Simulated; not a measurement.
Reactions of C4H8, SMILES `CC1CC1`.

Calculated with an electronic-structure code (gas phase, PBE0-D4/def2-TZVP geometries, no zero-point term in ΔE). CCSD(T)/CBS adds triple-zeta CCSD(T) − MP2 to the extrapolated MP2 energy (def2 sets, frozen cores). This one scheme is used for every species, atoms too. Double bonds are as drawn, so ΔE can hold a change between cis and trans. Functionals use def2-TZVPP. No spin–orbit coupling; open shells (•) take unrestricted orbitals. Spin–orbit coupling would lower the free atoms: a little for C. Elements past krypton have def2 core potentials. Bonds to Sn are less sure, by a few kJ/mol each and by 10 to 20 or more in all where they break to atoms, as the def2 sets lack core-valence functions. Each species was taken in one conformer, which may not be the lowest.

```tsv
reaction	B97M-V (kcal/mol)	CCSD/CBS(def2) (kcal/mol)	LDA (SPW92) (kcal/mol)	PBE0-D4 (kcal/mol)	CCSD(T)/CBS(def2) (kcal/mol)
`CC1CC1` → `C/C=C\C`	-5.7	-6.8	-2.7	-4.0	-7.1
`CC1CC1` → `[CH3]`• + `[CH]1CC1`•	102.0	102.6	120.1	102.2	105.1
`CC1CC1` → `C1CC1` + `[CH2]` (triplet)	105.9	103.2	123.6	105.1	105.9
`CC1CC1` → 4 C• + 8 H•	1153.3	1134.7	1304.7	1160.9	1148.1
`CC1CC1` → isobutene	-7.9	-9.0	-4.5	-5.8	-9.4
`CC1CC1` + `[OH][Sn]([OH])([F])[F]` → `C[O][Sn]([OH])([F])[F]` + `C1CC1`	16.1	16.2	17.3	16.2	16.3
`CC1CC1` + `N/C=C/[SiH3]` → `C/C(N)=C\[SiH3]` + `C1CC1`	-1.4	-0.7	-1.7	-1.3	-0.9
`CC1CC1` + `COC=O` → `COC(=O)C1CC1` + CH₄	-11.7	-9.8	-11.2	-10.5	-10.2
`CC1CC1` → `C/C=C/C`	-6.8	-7.9	-3.5	-5.0	-8.2
`CC1CC1` + `FBF` → `FB(F)C1CC1` + CH₄	-18.5	-15.9	-16.8	-16.7	-16.0
```

Largest T1 diagnostic: 0.015, for `COC=O`.

Wall times of runs on species here (3 to 15 atoms): PBE0-D4/def2-TZVPP single point (17 runs), 0.25 to 5 s each on 2 to 4 threads, plus one NVIDIA H100 GPU for one of the runs; PBE0-D4/def2-TZVP vibrational analysis (17 runs), 1.7 s to 4.8 min each on 2 to 4 threads, plus one NVIDIA H100 GPU for 2 of the runs. They ran on various AMD EPYC, Arm Neoverse and Intel Xeon processors (where recorded). Some hosts and some GPUs were shared, so the times are rough. The program was a development build.
